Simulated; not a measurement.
Born–Oppenheimer molecular dynamics of C2H8Sn (11 atoms, charge 0, multiplicity 1). It starts at the highest image of a converged band. Of that band: Neighbouring images differ by up to 1.5 eV, so the band resolves the path poorly. A vibrational analysis at the climbing image gives one clearly imaginary mode, 1148i cm⁻¹: a first-order saddle point.

Level of theory: RKS PBE0-D4/def2-SVP.

| Property | Result |
| --- | --- |
| ensemble | NVE (velocity Verlet) |
| time step | 0.5 fs |
| steps asked | 200 |
| starting velocities drawn for | 300 K |
| seed | 6797 |

First frame:

```xyz
11
Properties=species:S:1:pos:R:3
Sn -0.460 -0.233 0.453
H 0.753 -0.201 1.666
C 1.986 0.166 0.451
H 2.545 -0.770 0.578
H 2.055 0.531 -0.583
H 2.330 0.938 1.150
C -0.791 1.648 -0.570
H -1.864 1.804 -0.744
H -0.409 2.466 0.058
H -0.259 1.645 -1.532
H -0.206 -1.489 -0.699
```

**Question.** How far do the bonds stretch over the last three quarters of this one trajectory? (Pairs bonded in most of those frames.)

**Answer.** 
```csv
bond,mean (Å),spread (Å),shortest,longest
Sn1–C7,2.228,0.080,2.11,2.32
Sn1–H11,1.792,0.038,1.73,1.85
H2–C3,1.144,0.122,0.94,1.38
C3–H4,1.104,0.038,1.03,1.19
C3–H5,1.105,0.019,1.06,1.14
C3–H6,1.110,0.056,1.01,1.21
C7–H8,1.109,0.018,1.08,1.14
C7–H9,1.104,0.023,1.06,1.15
C7–H10,1.102,0.020,1.06,1.14
```

Mean temperature of the second half: 1358 K. The conserved energy stayed within 1.1 meV per atom of its start (net change 0.045 meV per atom), so the integration is sound. The kinetic energy rose, since the run started high on the potential surface and went downhill. It ends in pieces (CH4 + CH4Sn), so much of that is their flight and rotation, not heat. A run of 0.1 ps of so small a system gives no equilibrium averages. The orbitals stay closed-shell, which can raise the energy where a bond breaks towards radicals; this wasn't checked here.

Run time: 7.3 min on 2 threads of Arm Neoverse V2, with other jobs on the host, peak memory 0.2 GiB.
